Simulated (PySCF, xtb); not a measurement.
silylmethoxysilane (CH8OSi2), SMILES [SiH3]CO[SiH3].

xtb 6.7.1 with GFN2-xTB at its own geometry gives an orbital gap of 5.35 eV and a dipole moment of 1.21 D.

Geometry: B3LYP-D3(BJ)/def2-SVP. One conformer was computed; it need not be the lowest.

**Question.** What does PBE/def2-TZVP (PySCF) give? (An estimate is asked for; the answer gives what the named calculation found.)

**Answer.** gap 5.42 eV (levels -6.28 and -0.85 eV), dipole 0.90 D.
